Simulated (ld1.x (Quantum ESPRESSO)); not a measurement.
# polonium (Po): one change to a TM potential, before and after

| Property | Result |
| --- | --- |
| Element | polonium (Po) |
| Generator | ld1.x (Quantum ESPRESSO) 7.5 |
| Type | norm-conserving Troullier–Martins (Kleinman–Bylander form) |
| Functional | PBE |
| Relativity | scalar-relativistic |
| Frozen core | [Xe] 4f14 |
| Valence charge | 16 |
| Reference configuration | 5d10 6s1 6p5 |
| Partial waves | 6s (bound): rc 1.55 bohr; 6p (bound): rc 2.00 bohr; 5d (bound): rc 1.05 bohr |
| Local potential | all-electron potential smoothed inside 1.90 bohr (lloc = -1) |
| Core correction | a·sin(br)/r model core, default radius (core density twice the valence density) |

All-electron outer shells of the reference configuration (PBE, scalar-relativistic, ld1.x):

| shell | level (eV) | outermost node (bohr) | outermost maximum (bohr) |
| --- | --- | --- | --- |
| 5s | -173.62 | 0.43 | 0.76 |
| 5p | -107.88 | 0.47 | 0.83 |
| 5d | -34.80 | 0.50 | 0.99 |
| 6s | -17.89 | 0.96 | 1.77 |
| 6p | -6.26 | 1.10 | 2.27 |

Change: local potential all-electron potential smoothed inside 1.14 bohr (lloc = -1).

Cutoffs: the cutoffs (Ry, on a coarse ladder) from which the occupation-weighted sum of valence levels, in a spherical-Bessel basis at the reference potential, stays within 10 and 1 mRy of its value at 400 Ry; they do not see the model core or the augmentation charge, which bear on the density cutoff. Errors are all-electron minus pseudo energies relative to the spin-unpolarised reference configuration.

How do hardness, ghosts and transferability respond?

The potential gets neither clearly harder nor softer (90 Ry and 160 Ry → 90 Ry and 160 Ry); the bound ghosts move from s to p, s; of the 7 tests that both files solve, the error grows in 0 and shrinks in 4 by more than 15 % and 0.3 meV (median size 14.0 → 11.5 meV); the range in which the s phases agree narrows (upper end at the end of the scan → 0.5); the range in which the p phases agree widens (upper end 0.4 → 2.5). In the separable form a ghost depends on how the local part lies against the semilocal potential of the channel, so the choice of the local part can create or remove one.

| quantity | base | changed |
| --- | --- | --- |
| cutoff, loose | 90 Ry | 90 Ry |
| cutoff, tight | 160 Ry | 160 Ry |
| loose cutoff by channel (10 mRy a level) | s 35 Ry, p 10 Ry, d 50 Ry | s 30 Ry, p 18 Ry, d 50 Ry |
| bound ghosts | s | s, p |
| error for 5d10 6s2 6p4, meV [ΔE -11.46 eV] | -5.5 | -0.5 |
| error for 5d10 6s2 6p3, meV [ΔE -2.25 eV] | -14 | -11 |
| error for 5d10 6s2 6p2, meV [ΔE 14.75 eV] | -20 | -23 |
| error for 5d10 6s1 6p4, meV [ΔE 9.91 eV] | +1.3 | -1.3 |
| error for 5d10 6s2 6p1, meV [ΔE 40.26 eV] | -37 | -36 |
| error for 5d9 6s2 6p5, meV [ΔE 17.90 eV] | -188 | -105 |
| error for 5d10 6s2 6p3.5, meV [ΔE -7.77 eV] | -10 | -5.8 |
| s: phases at 2.20 bohr within 0.05 rad from the reference energy up to (Ry; the scan ends near 5) | to the end of the scan | 0.5 |
| p: phases at 2.20 bohr within 0.05 rad from the reference energy up to (Ry; the scan ends near 5) | 0.4 | 2.5 |
| d: phases at 2.20 bohr within 0.05 rad from the reference energy up to (Ry; the scan ends near 5) | 1.5 | 2.1 |

 A true bound ghost makes a file unfit for plane-wave use even where its test errors are small: the radial tests pick states by their node count and pass the ghost by.

Of two timed runs behind this, the shorter took 1.7 s of wall time and the longer 2.5 s, on one thread (processor not recorded).
